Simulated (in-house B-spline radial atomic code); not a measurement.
How numerical settings move a run on the livermorium ion Lv⁺, [Rn] 5f14 6d10 7s2 7p3. Computed with an all-electron radial atomic-structure program (B-spline basis): Dirac-Kohn-Sham BLYP, spherical fractional occupations, Fermi nucleus of rms radius 6.12259 fm.

Command:
```bash
python run_scf.py task.json out
```
Settings of the sound reference run:
```
Z                116
electrons        115
configuration    [Rn] 5f14 6d10 7s2 7p3
hamiltonian      dirac
method           b88,lyp
spin_polarised   False
nucleus          fermi
rms_radius       6.122588
mass_number      293
atomic_mass      293.2046
speed_of_light   137.036
knot_spacing     0.22
spline_order     8
gauss_points     12
box_radius       35.29
max_iterations   70
damping          0.5
damped_steps     3
diis_vectors     10
tolerance        1e-08
start            Thomas-Fermi
```

Time taken, with all properties: 2 s on 1 thread of Arm Neoverse V1 (shared host).

It converges in 10 iterations to -52240.868981 hartree, with 7p3/2 at -10.5692 eV. The other runs change the listed settings, some to values that make no sense; their results aren't properties of the atom or ion. Radii are in bohr (the nuclear one in fm), a minus after a letter asks for a j subshell, and «unchanged» means within 1e-8 hartree. The run stops when the residual is below 10 × tolerance × max(1, Z/10), or a noise floor if that is larger, and the energy moves by less than 1e-8 × √|E| hartree; so very loose and very tight tolerances often act alike.

```tsv
changed settings	outcome
electrons = 116, configuration = [Rn] 5f14 6d10 7s2 7p3 8p-1, max_iterations = 100	converged in 10 iterations to -52240.9603 hartree, a different physical problem (warning: 8p1/2 reaches the box edge)
gauss_points = 3	converged in 10 iterations, energy +3.99e-01 hartree from the reference, 7p3/2 level -2.0e-04 eV
max_iterations = 100, tolerance = 0.01, start = bare nucleus	converged in 11 iterations, energy +7.60e-08 hartree from the reference, 7p3/2 level -1.3e-03 eV
electrons = 118, configuration = [Rn] 5f14 6d10 7s2 7p3 8s3, max_iterations = 50	stopped with error: shell 8s holds at most 2 electrons
gauss_points = 5	converged in 10 iterations, energy -4.62e-05 hartree from the reference
knot_spacing = 0.4, max_iterations = 50, damping = 0.95	converged in 11 iterations, energy +1.32e-01 hartree from the reference, 7p3/2 level +7.0e-04 eV
method = scan,scan	stopped with error: meta-GGAs are not served with the Dirac Hamiltonian
spline_order = 3, max_iterations = 12	converged in 10 iterations, energy +2.50e+00 hartree from the reference, 7p3/2 level +7.3e-03 eV
gauss_points = 16	converged in 10 iterations, energy unchanged
max_iterations = 2	not converged after 2 iterations, last residual 4.8e-01, last energy +1.07e+00 hartree from the reference
gauss_points = 4	converged in 10 iterations, energy +7.92e-04 hartree from the reference, 7p3/2 level +2.9e-07 eV
max_iterations = 3	not converged after 3 iterations, last residual 1.7e-01, last energy +7.75e-02 hartree from the reference
```

(1) What happens with box_radius = 2.12, max_iterations = 60, damping = 0.8?

(2) What happens with max_iterations = 8?

(3) What happens with knot_spacing = 0.3, box_radius = 3.53, max_iterations = 3?

(4) What happens with gauss_points = 6?

## Answers

(1) Converged in 10 iterations, energy +1.94e+01 hartree from the reference, 7p3/2 level +1.3e+02 eV (the program warns: 7p3/2 has a positive eigenvalue: unbound, held by the box; 6d3/2 has a positive eigenvalue: unbound, held by the box).

(2) Not converged after 8 iterations, last residual 9.9e-05, last energy +3.79e-07 hartree from the reference.

(3) Not converged after 3 iterations, last residual 2.1e-01, last energy +1.19e+00 hartree from the reference.

(4) Converged in 10 iterations, energy +2.37e-06 hartree from the reference.
